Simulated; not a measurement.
Species: No2+. Configuration: [Rn] 5f14 (the NIST ground configuration).

Calculated with a radial shooting solver on a logarithmic mesh with Libxc functionals: Dirac Kohn-Sham, PBE, spin-unpolarised, spherical densities, finite nucleus; Fermi nuclear charge, rms radius 5.9 fm (estimated from 0.836 A^(1/3) + 0.57 fm).

Energy parts (eV):
part                       energy
total                 -1000263.01
kinetic                1306394.74
electron-nucleus      -2657090.45
Hartree                 366296.35
exchange-correlation    -15863.65

Orbitals (lengths in bohr, moments of r in powers of bohr):
[
 {"orbital": "1s1/2", "occ.": "2", "eigenvalue (eV)": "-149482.6", "<1/r>": "149.4", "small-component weight": "1.63e-01"},
 {"orbital": "2s1/2", "occ.": "2", "eigenvalue (eV)": "-29090.22", "<1/r>": "38.79", "small-component weight": "3.92e-02"},
 {"orbital": "2p1/2", "occ.": "2", "eigenvalue (eV)": "-28204.28", "<1/r>": "38.91", "small-component weight": "3.96e-02"},
 {"orbital": "2p3/2", "occ.": "4", "eigenvalue (eV)": "-21718.22", "<1/r>": "25.71", "small-component weight": "3.18e-02"},
 {"orbital": "3s1/2", "occ.": "2", "eigenvalue (eV)": "-7583.122", "<1/r>": "13.91", "small-component weight": "1.37e-02"},
 {"orbital": "3p1/2", "occ.": "2", "eigenvalue (eV)": "-7165.653", "<1/r>": "13.85", "small-component weight": "1.37e-02"},
 {"orbital": "3p3/2", "occ.": "4", "eigenvalue (eV)": "-5631.420", "<1/r>": "10.34", "small-component weight": "1.14e-02"},
 {"orbital": "3d3/2", "occ.": "4", "eigenvalue (eV)": "-4975.366", "<1/r>": "10.24", "small-component weight": "1.13e-02"},
 {"orbital": "3d5/2", "occ.": "6", "eigenvalue (eV)": "-4685.323", "<1/r>": "9.622", "small-component weight": "1.07e-02"},
 {"orbital": "4s1/2", "occ.": "2", "eigenvalue (eV)": "-2050.032", "<1/r>": "5.964", "small-component weight": "5.16e-03"},
 {"orbital": "4p1/2", "occ.": "2", "eigenvalue (eV)": "-1853.444", "<1/r>": "5.863", "small-component weight": "5.07e-03"},
 {"orbital": "4p3/2", "occ.": "4", "eigenvalue (eV)": "-1433.282", "<1/r>": "4.663", "small-component weight": "4.18e-03"},
 {"orbital": "4d3/2", "occ.": "4", "eigenvalue (eV)": "-1123.717", "<1/r>": "4.491", "small-component weight": "3.96e-03"},
 {"orbital": "4d5/2", "occ.": "6", "eigenvalue (eV)": "-1050.019", "<1/r>": "4.271", "small-component weight": "3.76e-03"},
 {"orbital": "4f5/2", "occ.": "6", "eigenvalue (eV)": "-642.0818", "<1/r>": "4.038", "small-component weight": "3.42e-03"},
 {"orbital": "4f7/2", "occ.": "8", "eigenvalue (eV)": "-621.3677", "<1/r>": "3.956", "small-component weight": "3.34e-03"},
 {"orbital": "5s1/2", "occ.": "2", "eigenvalue (eV)": "-484.1302", "<1/r>": "2.717", "small-component weight": "1.82e-03"},
 {"orbital": "5p1/2", "occ.": "2", "eigenvalue (eV)": "-401.6579", "<1/r>": "2.607", "small-component weight": "1.71e-03"},
 {"orbital": "5p3/2", "occ.": "4", "eigenvalue (eV)": "-291.0877", "<1/r>": "2.143", "small-component weight": "1.37e-03"},
 {"orbital": "5d3/2", "occ.": "4", "eigenvalue (eV)": "-170.5698", "<1/r>": "1.923", "small-component weight": "1.14e-03"},
 {"orbital": "5d5/2", "occ.": "6", "eigenvalue (eV)": "-154.3549", "<1/r>": "1.833", "small-component weight": "1.07e-03"},
 {"orbital": "6s1/2", "occ.": "2", "eigenvalue (eV)": "-78.3865", "<1/r>": "1.119", "small-component weight": "4.34e-04"},
 {"orbital": "6p1/2", "occ.": "2", "eigenvalue (eV)": "-53.7358", "<1/r>": "0.9925", "small-component weight": "3.47e-04"},
 {"orbital": "6p3/2", "occ.": "4", "eigenvalue (eV)": "-37.1464", "<1/r>": "0.7882", "small-component weight": "2.30e-04"},
 {"orbital": "5f5/2", "occ.": "6", "eigenvalue (eV)": "-22.0196", "<1/r>": "1.305", "small-component weight": "5.85e-04"},
 {"orbital": "5f7/2", "occ.": "8", "eigenvalue (eV)": "-19.6774", "<1/r>": "1.259", "small-component weight": "5.50e-04"}
]

The highest occupied level is 5f7/2 at -19.677 eV. The electron density at the nucleus is 1.449e+07 e/bohr^3. Summed over all electrons, <r^2> = 51.39 bohr^2, which gives a Langevin (diamagnetic) susceptibility term of -40.7 x 10^-6 cm^3/mol. The density falls to 0.001 e/bohr^3 at r = 3.46 bohr. For comparison, the ionisation energy in NIST's Atomic Spectra Database is 25.8 eV (semi-empirical). In exact Kohn-Sham theory the highest level is minus the ionisation energy, but local and semilocal functionals leave it too shallow, through self-interaction and a potential that decays too fast; potentials with the right tail come closer.

The run behind this took 0.19 s on one thread (processor not recorded).
